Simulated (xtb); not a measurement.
C$_{4}$NiO$_{4}$ (SMILES [O+]#[C-]->[Ni](<-[C-]#[O+])(<-[C-]#[O+])<-[C-]#[O+]), singlet, geometry from GFN2-xTB (such geometries of metal compounds can be far from the true shape).

Input for xtb:
```
$ xtb mol.xyz --gfn 2 --alpb acetonitrile --json

# file mol.xyz
9

Ni    -0.00003582    -0.00773716     0.01960940
O      1.93923716     1.49032821    -1.61885180
C      1.19284818     0.91499975    -0.99111156
O      1.44317332    -1.42618256     2.16326098
C      0.88547197    -0.88079153     1.34248493
O     -1.42199832    -1.96263108    -1.66803699
C     -0.87547925    -1.21207300    -1.01987292
O     -1.94751852     1.86910439     1.19287458
C     -1.19927282     1.14744715     0.74402434
```

Question: Predict the partial charges in atom order from GFN2-xTB with ALPB(acetonitrile) in xtb.

Answer: Ni1 -1.06, O2 -0.08, C3 0.35, O4 -0.08, C5 0.35, O6 -0.08, C7 0.35, O8 -0.08, C9 0.35

Question: What is the computed dipole moment (GFN2-xTB with ALPB(acetonitrile))?

Answer: 0.00 D

Question: What is the computed total energy (GFN2-xTB with ALPB(acetonitrile))?

Answer: -29.5668 Eh

Question: What HOMO-LUMO gap does GFN2-xTB with ALPB(acetonitrile) give?

Answer: 3.60 eV
